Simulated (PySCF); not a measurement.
Substituent effects on chemical shifts

Parent skeleton `[CH3:1][O:2][BH:3][O:4][CH3:5]`; one hydrogen on atom 3 is replaced by X. Hydrogens on one atom are averaged.

PySCF 2.14.0 with density-fitted response routines calculation with coordinates at the PBE0-D3(BJ)/def2-SVP level and NMR shieldings at PBE0/pcSseg-1/GIAO; single conformer, no solvent model, non-relativistic, one averaged value for each set of equivalent atoms.

δ = σ(ref) − σ, references computed at the same level: TMS for ¹³C (σref 184.41) and ¹H (σref 31.27); ¹⁷O (σref 334.56) vs H2O; ¹¹B (σref 100.73) vs BF3·OEt2.

Parent (X = H): C1/C5 56.1, O2/O4 120.2, B3 27.4, H(C1)/H(C5) 3.70 ppm. Effects are Δδ = δ(X) − δ(H), positive for deshielding.

Q: Give Δδ (ppm) for X = BF2, NHCHO, OiPr, OH, OGeH3, N=CH2, OCHF2.

A: 
```
    X            SMILES  C1/C5  O2/O4     B3  H(C1)/H(C5)
  BF2      COB(OC)B(F)F   -2.3   +1.7   -1.3        -0.03
NHCHO       COB(NC=O)OC   -2.1  -45.0  -10.4        +0.35
 OiPr     COB(OC)OC(C)C   -4.1  -52.4  -10.7        -0.24
   OH          COB(O)OC   -3.9  -60.7   -9.4        -0.10
OGeH3  COB(OC)[O][GeH3]   -3.9  -55.1  -10.3        -0.07
N=CH2        C=NB(OC)OC   -3.5  -40.4   -3.8        -0.13
OCHF2     COB(OC)OC(F)F   -4.0  -54.9  -11.5        +0.05
```

Q: Which position responds most, and to which substituents?

A: O2/O4: from -60.7 ppm with OH to +1.7 ppm with BF2.

Experimental scales use liquid or dissolved standards, which lie at an offset from isolated H2O (liquid H2O: subtract about 36 ppm).

Time and hardware: 8 timed runs behind this (PBE0/pcSseg-1 NMR shielding; inputs of 12 to 22 atoms) took 11 to 80 s of wall time each (median 36 s), on one thread of various Arm Neoverse and Intel Xeon processors. The hosts were shared, so the times are rough.
